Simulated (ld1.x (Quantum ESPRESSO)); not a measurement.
## In (Z = 49): excitation energies, all-electron against TM

```
Element                 : In
Generator               : ld1.x (Quantum ESPRESSO) 7.5
Type                    : norm-conserving Troullier–Martins (Kleinman–Bylander form)
Functional              : LDA (PZ)
Relativity              : non-relativistic
Frozen core             : [Kr]
Valence charge          : 13
Reference configuration : 4d10 5s2 5p1
Partial waves           : 5s (bound): rc 1.65 bohr; 5p (bound): rc 2.75 bohr; 4d (bound): rc 1.25 bohr
Local potential         : the d channel
Core correction         : a·sin(br)/r model core inside 0.90 bohr
```

Energies are relative to the spin-unpolarised reference configuration 4d10 5s2 5p1; without spin polarisation the order of configurations can differ from experiment. Spin-polarised rows fill each open shell by Hund’s rule, majority spin first. Not all tests gave a result: 1 of 9 tests not solved or not reliable. Left out of the table: 4d9 5s2 5p1 (solver errors, printed error -3.7 eV).

```
        valence configuration  charge  ΔE all-electron (eV)  error AE − PS (meV)
                 4d10 5s2 5p0      +1                 5.656                 -1.1
                 4d10 5s1 5p0      +2                24.448                 -2.7
                 4d10 5s0 5p0      +3                51.969                  -25
                 4d10 5s1 5p2       0                 5.254                 -0.8
                 4d10 5s0 5p3       0                10.730                 -4.5
                 4d10 5s1 5p1      +1                11.582                 +1.1
4d10 5s2 5p1 (spin-polarised)       0                -0.115                 +0.4
4d10 5s1 5p0 (spin-polarised)      +2                24.219                 -4.9
```

Levels in the configuration 4d10 5s0 5p3:

| level | all-electron (eV) | pseudo (eV) |
| --- | --- | --- |
| 4d | -22.591 | -22.678 |
| 5p | -3.944 | -3.941 |

Note: ghost states, extra bound levels that the all-electron valence spectrum of the same l lacks: s at -129.1 eV, p at -62.3 eV. A true bound ghost makes a file unfit for plane-wave use.

Timing: the run behind this needed 3.7 s on one thread (processor not recorded).
